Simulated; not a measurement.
`C[SiH2]B(O)Cl` and `C[SiH2]B(O)O` differ in one atom or group.

PBE0-D4/def2-TZVP geometries, multiplicity 1. Each molecule was computed in one conformer, which needn't be the lowest.

| property | `C[SiH2]B(O)Cl` |
| --- | --- |
| LUMO energy (PBE/def2-TZVPP) / eV | -1.94 |
| size of the dipole moment (B3LYP/def2-TZVPP) / D | 2.05 |
| HOMO–LUMO gap (PBE/def2-TZVPP) / eV | 4.74 |
| HOMO–LUMO gap (ωB97M-V/def2-TZVPP) / eV | 11.04 |
| HOMO energy (ωB97M-V/def2-TZVPP) / eV | -10.11 |
| HOMO energy (PBE0/def2-TZVPP) / eV | -7.96 |

Problem. What does the change do to each property? (Best estimate.)

Solution. Computed: 
```csv
property,`C[SiH2]B(O)O`,shift
LUMO energy (PBE/def2-TZVPP) / eV,-1.00,0.94
size of the dipole moment (B3LYP/def2-TZVPP) / D,2.13,0.08
HOMO–LUMO gap (PBE/def2-TZVPP) / eV,5.49,0.75
HOMO–LUMO gap (ωB97M-V/def2-TZVPP) / eV,11.66,0.62
HOMO energy (ωB97M-V/def2-TZVPP) / eV,-10.00,0.11
HOMO energy (PBE0/def2-TZVPP) / eV,-7.81,0.15
```

With PBE0 the HOMO rises by 0.15 eV and the LUMO rises by 0.93 eV, so the gap widens by about 0.78 eV. PBE moves the HOMO by 0.19 eV and ωB97M-V by 0.11 eV. Dipoles are sizes alone; their direction can turn.

B3LYP here is the variant with VWN-RPA as its local correlation; programs differ in this.

Positive LUMOs are unbound, so they and the gaps depend on the basis.

Wall times of runs on species here (11 to 12 atoms): PBE0-D4/def2-TZVPP single point (2 runs), 2.5 to 3.4 s each; wB97M-V/def2-TZVPP single point (2 runs), 9.5 to 13 s each; PBE0-D4/def2-TZVP relaxation (2 runs), 26 s to 2.2 min each. They ran on 4 threads of Arm Neoverse V1 or Arm Neoverse V2. The hosts were shared, so the times are rough. The program was a development build.
